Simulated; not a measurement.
Species: the astatine ion At72+. Configuration: [Ne] 3s2 3p1 (the NIST ground configuration). Method: Dirac Kohn-Sham, relativistic LDA (MacDonald-Vosko exchange, VWN5 correlation), spin-unpolarised, spherical densities, finite nucleus; open shells fill j = l - 1/2 first; Fermi nuclear charge, rms radius 5.5391 fm; computed with a radial shooting solver on a logarithmic mesh with Libxc functionals.

Normalised radial functions P(r) = r R(r) (large component), r in bohr:

```
   r/bohr * 3p3/2 (the largest magnitude, 2.79, reaches the edge; | marks zero)
 0.001124                             *
 0.001257                             *
 0.001395                             *
  0.00156                             *
 0.001731                             *
 0.001936                             *
 0.002148                             *
 0.002384                             *
 0.002666                             |*
 0.002958                             |*
 0.003309                             |*
 0.003672                             |*
 0.004074                             |*
 0.004557                             |*
 0.005056                             | *
 0.005656                             | *
 0.006275                             |  *
 0.006963                             |  *
 0.007788                             |   *
 0.008642                             |   *
 0.009666                             |    *
  0.01073                             |     *
    0.012                             |      *
  0.01331                             |       *
  0.01477                             |        *
  0.01652                             |         *
  0.01833                             |          *
   0.0205                             |            *
  0.02275                             |             *
  0.02525                             |              *
  0.02824                             |               *
  0.03133                             |                *
  0.03505                             |                *
  0.03889                             |                *
  0.04349                             |               *
  0.04826                             |             *
  0.05355                             |           *
   0.0599                             |       *
  0.06646                             |   *
  0.07434                            *|
  0.08249                      *      |
  0.09153                 *           |
   0.1024           *                 |
   0.1136       *                     |
   0.1271    *                        |
    0.141  *                          |
   0.1564  *                          |
    0.175    *                        |
   0.1942       *                     |
   0.2172           *                 |
    0.241               *             |
   0.2695                   *         |
   0.2991                       *     |
   0.3318                         *   |
   0.3712                           * |
   0.4118                            *|
   0.4606                             *
   0.5111                             *
```

3p3/2 (empty): eigenvalue -8699.9 eV, 1 radial node at r = 0.0722 bohr, <r> = 0.156 bohr, 90 % of the charge inside 0.232 bohr.

The run behind this took 0.04 s on one thread (processor not recorded).
